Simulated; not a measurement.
```yaml
crystal:
  periodic: [false, false, false]
  atoms:
    - {symbol: Br, position_ang: [0.920351, -0.260912, 4.007270]}
    - {symbol: Br, position_ang: [3.854059, 0.257455, 1.513247]}
    - {symbol: C, position_ang: [-1.379030, 0.612688, 0.583105]}
    - {symbol: C, position_ang: [-2.680665, 0.190006, 0.355292]}
    - {symbol: C, position_ang: [-1.050996, 2.373178, 0.442590]}
    - {symbol: C, position_ang: [-0.054620, 2.764631, 0.881662]}
    - {symbol: C, position_ang: [0.457831, 4.077826, 0.912720]}
    - {symbol: C, position_ang: [0.561022, -2.786006, 0.224129]}
    - {symbol: C, position_ang: [0.272594, -4.112074, 0.014823]}
    - {symbol: C, position_ang: [0.733926, -2.094766, -1.221459]}
    - {symbol: C, position_ang: [0.985723, -0.628993, -1.143623]}
    - {symbol: C, position_ang: [0.694864, -0.076694, -2.852258]}
    - {symbol: Fe, position_ang: [1.311487, -0.038132, 1.476731]}
    - {symbol: O, position_ang: [-0.729464, 0.219822, 1.139607]}
    - {symbol: O, position_ang: [1.069607, 1.862006, 1.245323]}
    - {symbol: O, position_ang: [1.014959, -1.826114, 1.185287]}
    - {symbol: O, position_ang: [1.424079, 0.233391, -0.601648]}
    - {symbol: H, position_ang: [-3.415927, 1.115641, 0.242969]}
    - {symbol: H, position_ang: [-2.808539, -0.325576, -0.383437]}
    - {symbol: H, position_ang: [-3.438070, -0.359135, 1.435485]}
    - {symbol: H, position_ang: [-1.999991, 2.949496, -0.127216]}
    - {symbol: H, position_ang: [-0.574627, 4.563329, 0.227196]}
    - {symbol: H, position_ang: [1.375081, 4.316091, -0.091439]}
    - {symbol: H, position_ang: [0.462963, 4.562620, 1.516085]}
    - {symbol: H, position_ang: [0.239460, -4.834333, -0.780974]}
    - {symbol: H, position_ang: [1.353034, -4.595558, 0.810687]}
    - {symbol: H, position_ang: [-0.036251, -4.046571, 1.126750]}
    - {symbol: H, position_ang: [-0.012393, -2.945043, -1.994813]}
    - {symbol: H, position_ang: [0.285286, -0.871894, -3.400972]}
    - {symbol: H, position_ang: [1.583977, 0.359402, -3.152785]}
    - {symbol: H, position_ang: [-0.016469, 0.644163, -2.728472]}
basis:
  gaussian: {orbitals: cc-pVDZ}
hamiltonian: {xc: {name: B3LYP5}}
scf: {omitted_lower_state_checks: [starts]}
```

```sh
$ dft run in.yaml --threads 2 --pin off --events-out ev --progress --plain --max-ram 22528MiB --backend cuda --devices 0, --max-vram 18GiB
```

Shortened log:

```
Functional definition: B3LYP5
3525 factors; integrals over basis functions are off by at most 1.7e-3 eV
mean field evaluation 1: about -193168.7541 eV, gradient 1.6e2 eV
mean field evaluation 2: about -192381.3873 eV, gradient 4.9e2 eV
mean field evaluation 4: about -193124.5500 eV, gradient 2.1e2 eV
mean field evaluation 8: about -193221.4782 eV, gradient 1.3e1 eV
mean field evaluation 16: about -193222.4112 eV, gradient 2.2e-5 eV
mean field -193222.41116380 eV, -7100.7926394155 hartree, gradient 2.2e-5 eV, S^2 0.000000; 0 other end points of the search recorded, 0 dependent functions left out
reference -193222.41160310 eV, -7100.7926555592 hartree; 101, 101 occupied and 262, 262 virtual orbitals, 3525 factors
Total energy: -193222.41160310 eV, -7100.7926555592 hartree
Checks for a lower state left out: starts
```

Run time 7.5 s (2 threads of AMD EPYC 7R13 on a shared host and a share (18 GiB) of an NVIDIA H100 80GB HBM3), peak host memory 1.1 GiB.

This restricted singlet of an open-shell metal wasn't tested against broken symmetry or higher spin.
